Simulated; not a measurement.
A set of 12 reactions (substitution), with CCSD(T)/CBS values in kJ/mol:

```json
{"reaction": "`C=C[CH2][SnH2][F]` + H₂S → `C=CCS` + `[F][SnH3]`", "ΔE": "50.1"}
{"reaction": "`CB(S)O[SiH3]` + `Cl[SiH2][SeH]` → `C[Se][SiH2]Cl` + `[SiH3]OBS`", "ΔE": "47.3"}
{"reaction": "`[CH3][AlH][CH2]F` + `[NH2][AlH2]` → `FC[NH][AlH2]` + `[CH3][AlH2]`", "ΔE": "15.3"}
{"reaction": "`C#C[SiH2]C#C` + `CC=N` → `C#C/N=C\\C` + `C#C[SiH3]`", "ΔE": "79.3"}
{"reaction": "`CCC(C)N` + `N[SiH3]` → `CCN[SiH3]` + `CCN`", "ΔE": "43.5"}
{"reaction": "`C[CH](C)[Ga]([OH])[OH]` + `Cl[SiH2][SeH]` → `C[Se][SiH2]Cl` + `C[CH2][Ga]([OH])[OH]`", "ΔE": "-5.6"}
{"reaction": "`CCCCC(C=O)CC` + `C#CS` → `C#CSC=O` + `CCCCCCC`", "ΔE": "-13.6"}
{"reaction": "`CCCCCCCS` + `CC(C)(C)O` → `CCCCOC(C)(C)C` + `CCCS`", "ΔE": "34.2"}
{"reaction": "`CCCSCC` + `CC[O][Zr]([OH])([OH])[O]CC` → `CC[O][Zr]([OH])([O]CC)[O]CC` + `CCCS`", "ΔE": "32.1"}
{"reaction": "`CCC(C)N` + H–F → `CC(N)F` + `CC`", "ΔE": "4.4"}
{"reaction": "`NC(=O)S` + CH₃NH₂ → `CNC(N)=O` + H₂S", "ΔE": "-47.6"}
{"reaction": "`[CH3][Al]([F])[NH][SiH3]` + `[OH][Ga]([OH])[Cl]` → `C[O][Ga]([OH])[Cl]` + `[F][AlH][NH][SiH3]`", "ΔE": "109.2"}
```

Gas-phase electronic energies from the program, PBE0-D4/def2-TZVP geometries. CCSD(T)/CBS is the MP2 limit (def2-TZVPP, def2-QZVPP) plus CCSD(T) − MP2 in def2-TZVPP, frozen cores. This one scheme is used for every species. DFT in def2-TZVPP. B3LYP here is the variant with VWN-RPA as its local correlation; programs differ in this. Elements past krypton have def2 core potentials. For Ga, Se, Sn, Zr outer-core shells are correlated without core-valence functions, which leaves a few kJ/mol of doubt a bond. Scalar relativity is left out up to krypton. One conformer a species, not always the lowest.

(1) Give the mean, mean absolute and largest difference (level minus CCSD(T)/CBS, kJ/mol) for: r2SCAN-D4, PBE0-D4, B3LYP-D4, ωB97X-V, ωB97M-V, PBE, B3LYP, HF/def2-TZVPP, SCS-MP2/def2-TZVPP, CCSD/def2-TZVPP, HF/def2-QZVPP, MP2/def2-QZVPP, HF/CBS(def2), CCSD/CBS(def2). (Best estimate.)

The largest T1 diagnostic in the set is 0.017, for `C#CSC=O` (customary mark 0.02).

CCSD(T)/CBS is a level of theory with its own doubt, and the functionals carry their triple-zeta basis error, so these figures describe this set and don't rank the functionals.

Results:

(1) Computed: 
```csv
level,mean,mean absolute,largest
r2SCAN-D4,-6.5,7.6,-22.0
PBE0-D4,-5.7,6.1,-22.5
B3LYP-D4,-8.1,8.3,-20.6
ωB97X-V,-6.0,6.4,-18.9
ωB97M-V,-3.5,4.0,-15.6
PBE,-9.0,10.5,-29.5
B3LYP,-10.0,10.4,-33.4
HF/def2-TZVPP,-10.6,12.0,-35.9
SCS-MP2/def2-TZVPP,-2.9,3.1,-6.4
CCSD/def2-TZVPP,-2.6,4.2,-8.3
HF/def2-QZVPP,-10.4,11.8,-35.1
MP2/def2-QZVPP,1.4,3.2,7.8
HF/CBS(def2),-10.4,11.8,-35.0
CCSD/CBS(def2),0.0,1.7,3.9
```

Wall times of runs on species here (2 to 27 atoms): PBE0-D4/def2-TZVPP single point (43 runs), 0.15 to 14 s each on 2 to 11 threads, plus one NVIDIA H100 GPU for 8 of the runs; wB97X-V/def2-TZVPP single point (43 runs), 0.4 to 18 s each on 2 to 11 threads, plus one NVIDIA H100 GPU for 8 of the runs; PBE0-D4/def2-TZVP relaxation (43 runs), 0.6 s to 4.4 min each on 2 to 11 threads, plus one NVIDIA H100 GPU for 9 of the runs; PBE0-D4/def2-TZVP vibrational analysis (30 runs), 1.2 s to 5 min each on 2 to 4 threads. They ran on various AMD EPYC, Arm Neoverse and Intel Xeon processors (where recorded). Some hosts and some GPUs were shared with other jobs. The program was a development build.
